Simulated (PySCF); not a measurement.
From one molecule to another.

First species: C4H4F3O2P.
Cartesian coordinates in Å at the GFN2-xTB level; atoms count from 1:
```xyz
14
C4H4F3O2P angstrom
C      2.5479   -0.9879    0.4857
C      1.8336   -0.2268   -0.0986
C      0.9327    0.6713   -0.7862
P     -0.5947    0.7888    0.2138
O     -0.5674    1.4373    1.5188
O     -1.6677    1.4073   -0.7974
C     -1.2073   -0.9996    0.3304
F     -2.5024   -0.9633    0.6757
F     -0.5682   -1.7230    1.2446
F     -1.1276   -1.6619   -0.8287
H      3.1878   -1.6490    0.9895
H      0.6944    0.2996   -1.7848
H      1.3617    1.6743   -0.8551
H     -2.3236    1.9324   -0.3297
```

Second species: C3H8N2Si.
Geometry (GFN2-xTB, Å), atoms numbered from 1 in this order:
```
atom  x, y, z in Å
C1    -2.7809    0.0835    0.1946
N2    -1.4645   -0.2167   -0.2674
C3    -0.5719    0.6692   -0.3005
Si4    1.1647    0.2165   -0.8835
C5     2.2222   -0.0189    0.6941
N6     3.2565    0.5975    1.0574
H7    -3.4848   -0.1667   -0.6006
H8    -2.9991   -0.5661    1.0439
H9    -2.9164    1.1341    0.4910
H10   -0.7857    1.7033    0.0258
H11    1.7234    1.3424   -1.6458
H12    1.1630   -1.0309   -1.6391
H13    1.8995   -0.7959    1.3886
H14    3.5734    1.3284    0.4195
```

Levels: PBE0/pcSseg-1 for dipole moment, HOMO energy, LUMO energy and HOMO–LUMO gap; GFN2-xTB for rotational constant A and rotational constant C. Geometries: GFN2-xTB. All species are isolated and taken at one optimised geometry, non-relativistic unless stated; the electronic structure was computed with PySCF and density fitting.

The conformers computed, where there is a choice (atom-mapped SMILES and torsion angles):
- `[CH:1]#[C:2][CH2:3][P@@:4](=[O:5])([OH:6])[C:7]([F:8])([F:9])[F:10]`: C2–C3–P4–O5 68°, C3–P4–C7–F8 -161°, H–O6–P4–C3 -150°
- `[H]/[N:6]=[CH:5]\[SiH2:4]/[CH:3]=[N:2]/[CH3:1]`: N2–C3–Si4–C5 -100°, C3–Si4–C5–N6 -120°

| property | column X | column Y |
| --- | --- | --- |
| dipole moment | 2.60 D | 2.46 D |
| HOMO energy | -8.21 eV | -6.84 eV |
| LUMO energy | 0.17 eV | -1.16 eV |
| HOMO–LUMO gap | 8.38 eV | 5.68 eV |
| rotational constant A | 1.430 GHz | 7.669 GHz |
| rotational constant C | 0.867 GHz | 1.094 GHz |

Q: Which column belongs to which species?

A: Column X is the first species and column Y the second. The first has 14 atoms and 86 electrons, the second 14 and 54.

Q: How does each property change from the first species to the second?

A: dipole moment -0.14 D; HOMO energy +1.37 eV; LUMO energy -1.33 eV; HOMO–LUMO gap -2.70 eV; rotational constant A +6.239 GHz; rotational constant C +0.227 GHz.

On the first: In atomic units the dipole is 1.02 e·bohr (1 au = 2.5417 D).

On the second: A dipole of 2.46 D is allowed in C1, and pure rotational transitions are dipole-allowed. The dipole matches unit charges of opposite sign 0.51 Å apart (1 e·Å = 4.8032 D).

Run times: of two timed runs behind this (PBE0/pcSseg-1 NMR shielding; inputs of 14 atoms), the shorter took 14 s of wall time and the longer 39 s, on one thread of Arm Neoverse V1. The hosts were shared, so the times are rough.
